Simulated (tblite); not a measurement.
Parent: `[CH3:1][NH:2][c:3]1[cH:4][cH:5][s:6][c:7]1[CH3:8]` with C1–N2–C3–C4 24°, C6H9NS.

Structures optimised with GFN2-xTB, isolated species. One conformer each, not checked by frequencies here.

```tsv
coordinate of the parent	value
C1–N2	1.445 Å
N2–C3	1.389 Å
C3–C4	1.423 Å
C4–C5	1.355 Å
C5–S6	1.717 Å
S6–C7	1.736 Å
C7–C8	1.491 Å
C3–C7	1.372 Å
C1–N2–C3	119.5°
N2–C3–C4	124.6°
N2–C3–C7	123.0°
C4–C3–C7	112.3°
C3–C4–C5	112.9°
C4–C5–S6	112.2°
C5–S6–C7	91.4°
S6–C7–C8	120.9°
C3–C7–S6	111.2°
C3–C7–C8	127.8°
```

Question: In one relative the bonds that all share with the parent change as follows (parent's numbers): C1–N2 +0.001, N2–C3 -0.001, C3–C4 +0.002, C4–C5 +0.003, C5–S6 +0.020, S6–C7 +0.007, C7–C8 +0.001, C3–C7 -0.004 Å. Which is it?
A. `[CH3:1][CH2:2][c:3]1[s:4][cH:5][cH:6][c:7]1[NH:8][CH3:9]` with C1–C2–C3–S4 -100°, C6–C7–N8–C9 -26°
B. `[CH3:1][NH:2][c:3]1[cH:4][c:5]([O:6][CH3:7])[s:8][c:9]1[CH3:10]` with C1–N2–C3–C4 -29°, C4–C5–O6–C7 179°

Answer: B. The changes in all of them (Å):

```csv
SMILES,C1–N2,N2–C3,C3–C4,C4–C5,C5–S6,S6–C7,C7–C8,C3–C7
CNc1cc(OC)sc1C,+0.001,-0.001,+0.002,+0.003,+0.020,+0.007,+0.001,-0.004
CCc1sccc1NC,0.000,0.000,+0.001,0.000,-0.001,0.000,+0.001,0.000
```

Atoms are paired thus: CNc1cc(OC)sc1C: C1 = C1, N2 = N2, C3 = C3, C4 = C4, C5 = C5, S6 = S8, C7 = C9, C8 = C10; CCc1sccc1NC: C1 = C9, N2 = N8, C3 = C7, C4 = C6, C5 = C5, S6 = S4, C7 = C3, C8 = C2.

The numbers are calculated, not measured.

Cost: 3 timed runs behind this (GFN2-xTB geometry optimisation; inputs of 17 to 21 atoms) took 0.34 to 1.1 s of wall time each, on one thread of Arm Neoverse V1 or Arm Neoverse V2. The hosts were shared with other jobs.
